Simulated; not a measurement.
Reactions of C₂H₆AsNSi, SMILES `C#CN[AsH][SiH3]`.

Isolated molecules relaxed with PBE0-D4/def2-TZVP; ΔE leaves out vibrations. CCSD(T)/CBS is the MP2 limit (def2-TZVPP, def2-QZVPP) plus CCSD(T) − MP2 in def2-TZVPP, frozen cores. This one scheme is used for every species, atoms too. DFT in def2-TZVPP. B3LYP here is the variant with VWN-RPA as its local correlation; programs differ in this. No spin–orbit coupling; open shells (•) take unrestricted orbitals. Spin–orbit coupling would lower the free atoms: a little for C, Si. Elements past krypton have def2 core potentials. Bonds to As, Sb are less sure, by a few kJ/mol each and by 10 to 20 or more in all where they break to atoms, as the def2 sets lack core-valence functions. Scalar relativity is left out up to krypton. Each species was taken in one conformer, which may not be the lowest.

```
                                                          reaction  r2SCAN-D4 (kJ/mol)  B3LYP-D4 (kJ/mol)
             `C#CN[AsH][SiH3]` + `CCC` → `CC[AsH][SiH3]` + `C#CNC`                  22                 25
             `C#CN[AsH][SiH3]` + `NCN` → `N[AsH][SiH3]` + `C#CNCN`                  -8                 -4
            `C#CN[AsH][SiH3]` + CH₃NH₂ → `[SiH3][AsH2]` + `C#CNCN`                  -3                  5
                  `C#CN[AsH][SiH3]` + H₂ → `[SiH3][AsH2]` + `C#CN`                 -61                -56
     `C#CN[AsH][SiH3]` + `[SiH3]S` → `[SiH3]S[AsH][SiH3]` + `C#CN`                 -64                -62
   `C#CN[AsH][SiH3]` + `CC[SiH3]` → `[SiH3]C[AsH][SiH3]` + `C#CNC`                  10                 13
                  `C#CN[AsH][SiH3]` → As• + 2 C• + 6 H• + N• + Si•                3720               3750
                 `C#CN[AsH][SiH3]` + H₂O → `O[AsH][SiH3]` + `C#CN`                  -3                  0
`C#CN[AsH][SiH3]` + `[OH][SbH2]` → `C#C[O][SbH2]` + `N[AsH][SiH3]`                  18                 18
     `C#CN[AsH][SiH3]` + `C[SiH3]` → `[SiH3]C[AsH][SiH3]` + `C#CN`                  -5                 -1
```

Problem. Give the CCSD(T)/CBS values in the same order. (Best estimate.)

Solution. The calculation gave: 20, -7, 1, -62, -65, 6, 3711, 5, 21, -11 kJ/mol.

Largest T1 diagnostic: 0.015, for `C#C[O][SbH2]`.

Wall times of runs on species here (2 to 13 atoms): CCSD(T)/def2-QZVPP single point (3 runs), 0.15 s to 2.9 min each on 2 threads; PBE0-D4/def2-TZVPP single point (20 runs), 0.05 to 6 s each on 2 to 4 threads; r2SCAN-D4/def2-TZVPP single point (20 runs), 0.2 to 8 s each on 2 to 4 threads; PBE0-D4/def2-TZVP relaxation (20 runs), 0.15 s to 1.7 min each on 2 to 4 threads; CCSD(T)/def2-TZVPP single point (20 runs), 0.1 s to 6.6 min each on 2 to 4 threads; PBE0-D4/def2-TZVP vibrational analysis (17 runs), 0.15 s to 5.2 min each on 2 to 4 threads. They ran on various AMD EPYC and Arm Neoverse processors (where recorded). Some hosts were shared with other jobs. The program was a development build.
